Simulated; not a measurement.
Reactions of Cl$_{4}$H$_{2}$SiSn (`[Cl][SnH2][Si](Cl)(Cl)Cl`).

Isolated molecules relaxed with PBE0-D4/def2-TZVP; ΔE leaves out vibrations. CCSD(T)/CBS adds triple-zeta CCSD(T) − MP2 to the extrapolated MP2 energy (def2 sets, frozen cores). This one scheme is used for every species. DFT in def2-TZVPP. Elements past krypton have def2 core potentials. For I, Se, Sn outer-core shells are correlated without core-valence functions, which leaves a few kJ/mol of doubt a bond. Scalar relativity is left out up to krypton. One conformer a species, not always the lowest.

| reaction | CCSD(T)/CBS(def2) (kJ/mol) |
| --- | --- |
| `[Cl][SnH2][Si](Cl)(Cl)Cl` + `OC[SeH]` → `O[CH2][SnH2][Cl]` + `Cl[Si](Cl)(Cl)[SeH]` | -46 |
| `[Cl][SnH2][Si](Cl)(Cl)Cl` + `N=C=O` → `O=C=[N][SnH2][Cl]` + `Cl[SiH](Cl)Cl` | ? |
| `[Cl][SnH2][Si](Cl)(Cl)Cl` + H–F → `F[Si](Cl)(Cl)Cl` + `[Cl][SnH3]` | -110 |
| `[Cl][SnH2][Si](Cl)(Cl)Cl` + `C#COC=C` → `C=CO[Si](Cl)(Cl)Cl` + `C#[C][SnH2][Cl]` | ? |
| `[Cl][SnH2][Si](Cl)(Cl)Cl` + `O[SiH3]` → `O[SiH2][SnH2][Cl]` + `Cl[SiH](Cl)Cl` | -6 |
| `[Cl][SnH2][Si](Cl)(Cl)Cl` + `C#CO` → `C#[C][SnH2][Cl]` + `O[Si](Cl)(Cl)Cl` | -202 |
| `[Cl][SnH2][Si](Cl)(Cl)Cl` + `[SeH][SnH3]` → `[Cl][SnH2][SeH]` + `Cl[Si](Cl)(Cl)[SnH3]` | -8 |
| `[Cl][SnH2][Si](Cl)(Cl)Cl` + `S[SiH2]Cl` → `Cl[SiH2]S[Si](Cl)(Cl)Cl` + `[Cl][SnH3]` | ? |
| `[Cl][SnH2][Si](Cl)(Cl)Cl` + `C=CS[SiH3]` → `[SiH3][SnH2][Cl]` + `C=CS[Si](Cl)(Cl)Cl` | -8 |
| `[Cl][SnH2][Si](Cl)(Cl)Cl` + HI → `Cl[Si](Cl)(Cl)I` + `[Cl][SnH3]` | -50 |

Fill in the missing values. (An estimate is asked.)

The program gave: `[Cl][SnH2][Si](Cl)(Cl)Cl` + `N=C=O` → `O=C=[N][SnH2][Cl]` + `Cl[SiH](Cl)Cl`: -27.7 kJ/mol; `[Cl][SnH2][Si](Cl)(Cl)Cl` + `C#COC=C` → `C=CO[Si](Cl)(Cl)Cl` + `C#[C][SnH2][Cl]`: -192.1 kJ/mol; `[Cl][SnH2][Si](Cl)(Cl)Cl` + `S[SiH2]Cl` → `Cl[SiH2]S[Si](Cl)(Cl)Cl` + `[Cl][SnH3]`: -36.2 kJ/mol.

Largest T1 diagnostic: 0.018, for `N=C=O`.

Wall times of runs on species here (2 to 10 atoms): PBE0-D4/def2-TZVPP single point (27 runs), 0.15 to 12 s each on 2 to 4 threads, plus one NVIDIA H100 GPU for 4 of the runs; PBE0-D4/def2-TZVP vibrational analysis (19 runs), 1.2 s to 6.9 min each on 2 to 4 threads. They ran on various AMD EPYC, Arm Neoverse and Intel Xeon processors (where recorded). Some hosts and some GPUs were shared with other jobs. The program was a development build.
